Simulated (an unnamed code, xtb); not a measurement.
One start, two levels: Ga(Me)2(NH2), ligands placed rigidly round Ga1: T-shaped.

```xyz
12

Ga     0.0288    -0.4003     0.3867
C      0.6573     0.9321     1.7891
H      1.6666     1.2850     1.5636
H      0.6672     0.4852     2.7855
H     -0.0023     1.8024     1.8080
C     -0.5997    -1.7324    -1.0155
H      0.0473    -1.7004    -1.8953
H     -1.6171    -1.5006    -1.3391
H     -0.5827    -2.7529    -0.6250
N     -0.0677     0.9443    -0.8475
H     -0.9185     1.2596    -1.2971
H      0.7208     1.3783    -1.3135
```
Charge 0, spin multiplicity 1.

With GFN2-xTB (xtb) the first stationary point (not proven a minimum (small imaginary modes left: 12i cm⁻¹)) lies 1.25 eV below the start; the intended bonds are there, in a shape that is trigonal planar; point group C1.

What does PBE0/def2-TZVP, restricted (unnamed code) give from the same start?

The same connectivity: the first stationary point (minimum) lies 1.95 eV below the start; the intended bonds are there, in a shape that is trigonal planar; point group C2v.
Distances (Å): Ga1–C2 1.968, Ga1–C6 1.968, Ga1–N10 1.825, C2–H3 1.091, C2–H4 1.093, C2–H5 1.093, C6–H7 1.093, C6–H8 1.091, C6–H9 1.093, N10–H11 1.006, N10–H12 1.006; angles (°): C2–Ga1–C6 126.1, C2–Ga1–N10 117.0, C6–Ga1–N10 117.0, Ga1–C2–H3 111.8, Ga1–C2–H4 110.6, Ga1–C2–H5 110.6, H3–C2–H4 108.3, H3–C2–H5 108.3, H4–C2–H5 107.1, Ga1–C6–H7 110.6, Ga1–C6–H8 111.8, Ga1–C6–H9 110.6, H7–C6–H8 108.3, H7–C6–H9 107.1 (the first ones only).  Bonds are judged by distance (1.2 times the sum of covalent radii, 1.32 for bridging hydrogen, 1.5 where pieces are held stiffly; atoms across a flat four-ring of two O, N, S or halogen bridges, and doubly bridged s-block atoms, are not joined).
